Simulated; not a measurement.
Bk XXII, configuration [Xe] 4f14 5d8.

Method: scalar-relativistic Kohn-Sham, r2SCAN, spin-polarised, spherical densities, finite nucleus; open shells are filled with parallel spins first (spin-orbit coupling, left out, can overturn this in heavy ions); meta-GGA in the generalised Kohn-Sham scheme; Fermi nuclear charge, rms radius 5.82 fm (estimated from 0.836 A^(1/3) + 0.57 fm); computed with a radial shooting solver on a logarithmic mesh with Libxc functionals.

Energy parts (hartree):
part                       energy
total                 -31904.2196
kinetic                38400.6650
electron-nucleus      -80217.8046
Hartree                10414.4372
exchange-correlation    -501.5172

Orbitals (lengths in bohr, moments of r in powers of bohr; r(max) is where P^2 peaks):
\begin{tabular}{lrrrr}
orbital & occ. & eigenvalue (hartree) & <r^2> & r(max) \\ \hline
1s down & 1 & -4875.891 & 0.0002247 & 0.007358 \\
1s up & 1 & -4875.891 & 0.0002247 & 0.007358 \\
2s up & 1 & -946.2813 & 0.003331 & 0.04442 \\
2s down & 1 & -946.2491 & 0.003331 & 0.04442 \\
2p up & 3 & -774.1634 & 0.003069 & 0.03857 \\
2p down & 3 & -774.1359 & 0.003069 & 0.03857 \\
3s up & 1 & -256.5050 & 0.02132 & 0.1261 \\
3s down & 1 & -256.4982 & 0.02132 & 0.1261 \\
3p up & 3 & -209.1597 & 0.02337 & 0.1302 \\
3p down & 3 & -209.1507 & 0.02337 & 0.1302 \\
3d up & 5 & -171.2557 & 0.01957 & 0.1068 \\
3d down & 5 & -171.2346 & 0.01957 & 0.1069 \\
4s up & 1 & -80.24368 & 0.09688 & 0.2799 \\
4s down & 1 & -80.22072 & 0.09692 & 0.2799 \\
4p up & 3 & -64.71404 & 0.1143 & 0.3013 \\
4p down & 3 & -64.69687 & 0.1144 & 0.3013 \\
4d up & 5 & -50.17853 & 0.1236 & 0.3037 \\
4d down & 5 & -50.15571 & 0.1236 & 0.3038 \\
4f up & 7 & -35.27133 & 0.1178 & 0.2611 \\
4f down & 7 & -35.24457 & 0.1176 & 0.2611 \\
5s up & 1 & -30.78404 & 0.3864 & 0.5694 \\
5s down & 1 & -30.66970 & 0.3854 & 0.5683 \\
5p up & 3 & -25.63193 & 0.4744 & 0.6288 \\
5p down & 3 & -25.49911 & 0.4738 & 0.6281 \\
5d up & 5 & -20.34077 & 0.5816 & 0.6881 \\
5d down & 3 & -20.20332 & 0.5822 & 0.6878 \\
6s up & 0 & -15.53402 & 1.230 & 1.056 \\
6s down & 0 & -15.45180 & 1.238 & 1.059 \\
6p up & 0 & -13.46146 & 1.512 & 1.175 \\
6p down & 0 & -13.39924 & 1.524 & 1.179 \\
\end{tabular}

The highest occupied level is 5d down at -549.76 eV. For comparison, the ionisation energy in NIST's Atomic Spectra Database is 557 eV (theoretical). In exact Kohn-Sham theory the highest level is minus the ionisation energy, but local and semilocal functionals leave it too shallow, through self-interaction and a potential that decays too fast; potentials with the right tail come closer. Summed over all electrons, <r^2> = 12.44 bohr^2, which gives a Langevin (diamagnetic) susceptibility term of -9.85 x 10^-6 cm^3/mol. The density falls to 0.001 e/bohr^3 at r = 1.70 bohr.

Run time: the run behind this needed 0.31 s of wall time on one thread (processor not recorded).
